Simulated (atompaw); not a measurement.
## sulfur (S): PAW (atompaw) pseudisation with PBE, scalar-relativistic reference atom.

atompaw 4.2.0.5 input, output lines left out:

```
S 16
GGA-PBE scalarrelativistic loggrid 1500 logderivrange -3 5 201
3 3 0 0 0 0
3 0 1.75
3 1 4.25
0 0 0
c
c
v
c
v
2
1.45 1.10 0.95 0.90
y
0.15
n
y
0.05
n
y
0.2
y
2.45
n
custom rrkj gramschmidtortho besselshape
3 0.5 troulliermartins
1.45
1.45
1.45
1.45
1.45
1.45
```

All-electron outer shells of the reference configuration (PBE, scalar-relativistic, ld1.x):

```json
{"shell": "2s", "level (eV)": "-212.08", "outermost node (bohr)": "0.13", "outermost maximum (bohr)": "0.39"}
{"shell": "2p", "level (eV)": "-156.87", "outermost node (bohr)": "–", "outermost maximum (bohr)": "0.33"}
{"shell": "3s", "level (eV)": "-17.43", "outermost node (bohr)": "0.60", "outermost maximum (bohr)": "1.40"}
{"shell": "3p", "level (eV)": "-7.15", "outermost node (bohr)": "0.58", "outermost maximum (bohr)": "1.59"}
```

Calculated quality:

| Property | Result |
| --- | --- |
| Cutoffs needed | 18 Ry and 35 Ry (the cutoffs (Ry, on a coarse ladder) from which the occupation-weighted sum of valence levels, in a spherical-Bessel basis at the reference potential, stays within 10 and 1 mRy of its value at 400 Ry) |
| Ghost test | no extra level below or beside the all-electron valence levels (s, p, d, f tested) (spherical-Bessel basis up to 400 Ry, 20 bohr box) |
| Lowest eigenvalue of the overlap operator | 0.35 (s channel) |
| Overlap eigenvalues printed by atompaw (projector basis) | 0.26, 0.866, 2.03, 2.88, 8.7, 8.41e+05 |
| Share of each valence orbital outside the PAW sphere | 3s 60 %, 3p 74 % |

Generation and tests took about 2.4 s on one core of a shared server CPU.
